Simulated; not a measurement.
All-electron atom: No+ in [Rn] 5f10 6d3 7s1 7p1 (not the ground configuration). Method: Dirac Kohn-Sham, PBEsol, spin-unpolarised, spherical densities, point nucleus; open shells are shared between the two j in proportion to 2j + 1; computed with a radial shooting solver on a logarithmic mesh with Libxc functionals.

Radial electron density D(r) = 4 pi r^2 rho(r):

```
   r/bohr * D(r) (the largest magnitude, 202, reaches the edge; | marks zero)
 0.002931 |                                *
  0.00344 |                                   *
 0.004037 |                                       *
 0.004737 |                                          *
 0.005604 |                                            *
 0.006576 |                                             *
 0.007717 |                                             *
 0.009056 |                                            *
  0.01071 |                                          *
  0.01257 |                                        *
  0.01475 |                                       *
  0.01731 |                                       *
  0.02032 |                                          *
  0.02403 |                                              *
   0.0282 |                                                   *
   0.0331 |                                                      *
  0.03884 |                                                      *
  0.04595 |                                                   *
  0.05392 |                                              *
  0.06327 |                                            *
  0.07425 |                                              *
  0.08784 |                                                    *
   0.1031 |                                                      *
    0.121 |                                                  *
    0.142 |                                          *
   0.1679 |                                    *
   0.1971 |                                    *
   0.2312 |                                        *
   0.2714 |                                       *
    0.321 |                               *
   0.3767 |                     *
   0.4421 |               *
   0.5188 |              *
   0.6088 |              *
   0.7202 |           *
   0.8451 |        *
   0.9918 |      *
    1.164 |    *
    1.377 |   *
    1.616 | *
    1.896 | *
    2.225 |*
    2.632 |*
    3.089 *
    3.625 *
    4.253 *
    5.032 *
    5.905 *
    6.929 *
    8.131 *
    9.619 *
    11.29 *
```

D(r) has 4 maxima, at r = 0.00707, 0.0359, 0.102, 0.247 bohr, and minima at 0.0155, 0.0633, 0.178 bohr, inside which lie 2.14, 10.74, 30.24 electrons.

Cost: the run behind this needed 0.33 s of wall time on one thread (processor not recorded).
